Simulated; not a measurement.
Consider the substitution at a C–C bond: `NCC1CC1` + `CBS` → `CBSCN` + `C1CC1`.

Gas-phase electronic energies from the program, PBE0-D4/def2-TZVP geometries. CCSD(T)/CBS is the MP2 limit (def2-TZVPP, def2-QZVPP) plus CCSD(T) − MP2 in def2-TZVPP, frozen cores. Functionals use def2-TZVPP. B3LYP here is the variant with VWN-RPA as its local correlation; programs differ in this. One conformer a species, not always the lowest.

| level | ΔE (kcal/mol) | difference from CCSD(T)/CBS |
| --- | --- | --- |
| PBE-D4 | -0.6 | -2.4 |
| r2SCAN-D4 | 0.2 | -1.6 |
| PBE0-D4 | 0.7 | -1.1 |
| B3LYP-D4 | 0.3 | -1.5 |
| ωB97X-V | 1.8 | 0.0 |
| ωB97M-V | 1.6 | -0.2 |
| B2PLYP | 0.9 | -0.9 |
| PBE | -0.6 | -2.4 |
| r2SCAN | 0.1 | -1.7 |
| PBE0 | 0.7 | -1.1 |
| B3LYP | 0.4 | -1.4 |
| HF/def2-TZVPP | 3.0 | 1.2 |
| MP2/def2-TZVPP | 1.9 | 0.1 |
| SCS-MP2/def2-TZVPP | 2.1 | 0.3 |
| CCSD/def2-TZVPP | 2.9 | 1.1 |
| CCSD(T)/def2-TZVPP | 2.3 | 0.5 |
| HF/def2-QZVPP | 3.1 | 1.3 |
| MP2/def2-QZVPP | 1.7 | -0.1 |
| SCS-MP2/def2-QZVPP | 1.9 | 0.1 |
| HF/CBS(def2) | 3.1 | 1.3 |
| MP2/CBS(def2) | 1.5 | -0.3 |
| CCSD/CBS(def2) | 2.4 | 0.6 |
| CCSD(T)/CBS | 1.8 | 0 |

Largest T1 diagnostic among the species: 0.013.

In def2-TZVPP, CCSD(T) changes the Hartree–Fock value by −0.7 kcal/mol (the triples alone add −0.6 kcal/mol) and MP2 changes it by −1.1 kcal/mol. From PBE to PBE0 (25 % exact exchange), in def2-TZVPP and without D4, ΔE moves by +1.3 kcal/mol.

CCSD(T)/CBS has its own doubt, a few kJ/mol and more with outer-core shells, so smaller differences from it don't rank the levels.

Wall times of runs on species here (8 to 14 atoms): PBE-D4/def2-TZVPP single point (4 runs), 2 to 3 s each; r2SCAN-D4/def2-TZVPP single point (4 runs), 3.6 to 5.5 s each; MP2/def2-QZVPP single point (4 runs), 12 to 33 s each; CCSD(T)/def2-TZVPP single point (4 runs), 24 s to 4.1 min each. They ran on 2 to 4 threads of Arm Neoverse V1 or Arm Neoverse V2 (where recorded). Some hosts were shared, and the program was a development build.
